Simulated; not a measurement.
A single point on CH4Cl2OSTi (`C[O][Ti]([SH])([Cl])[Cl]`).

```yaml
crystal:
  periodic: [false, false, false]
  atoms:
    - {symbol: C, position_ang: [0.839268, -1.777678, -0.383832]}
    - {symbol: O, position_ang: [0.255700, -0.545016, -0.088180]}
    - {symbol: Ti, position_ang: [-0.483573, 0.893678, 0.501017]}
    - {symbol: S, position_ang: [-0.662953, 2.197267, -1.352334]}
    - {symbol: Cl, position_ang: [-2.469510, 0.471312, 1.340376]}
    - {symbol: Cl, position_ang: [0.780058, 1.869403, 2.010484]}
    - {symbol: H, position_ang: [0.133386, -2.580813, -0.158677]}
    - {symbol: H, position_ang: [1.097466, -1.808381, -1.445037]}
    - {symbol: H, position_ang: [1.744876, -1.907291, 0.213718]}
    - {symbol: H, position_ang: [-1.234706, 3.187519, -0.637514]}
basis:
  gaussian: {orbitals: def2-QZVPP}
correlation: {method: mp2}
```

```sh
$ dft run in.yaml --threads 2 --pin off --events-out ev --progress --plain --max-ram 22528MiB --backend cuda --devices 0, --max-vram 18GiB
```

It prints (some lines left out):

```
Functional definition: HF
3258 factors; integrals over basis functions are off by at most 8.3e-4 eV
mean field evaluation 1: about -62044.5958 eV, gradient 5.5e1 eV
mean field evaluation 2: about -62044.8153 eV, gradient 5.5e1 eV
mean field evaluation 4: about -62051.4977 eV, gradient 6.2e0 eV
mean field evaluation 8: about -62051.6469 eV, gradient 1.2e0 eV
mean field evaluation 16: about -62051.6554 eV, gradient 2.4e-6 eV
mean field -62051.65538613 eV, -2280.3562753177 hartree, gradient 2.7e-6 eV, S^2 0.000000; 0 other end points of the search recorded, 0 dependent functions left out
22 core orbitals not correlated: weight in the atoms' cores, before any rotation towards them, 1.000 or more for the frozen orbitals, at most 0.000 for the correlated occupied ones
reference -62051.65538613 eV, -2280.3562753177 hartree; 23, 23 occupied and 492, 492 virtual orbitals, 3258 factors
second order -41.71243758 eV of doubles, -0.00000000 eV of singles
Total energy: -62093.36782371 eV, -2281.8891791249 hartree
```

Run time 8.5 s (2 threads of an AMD EPYC 7R13 on a shared host and a share of an NVIDIA H100 80 GB); peak host memory 1.1 GiB.
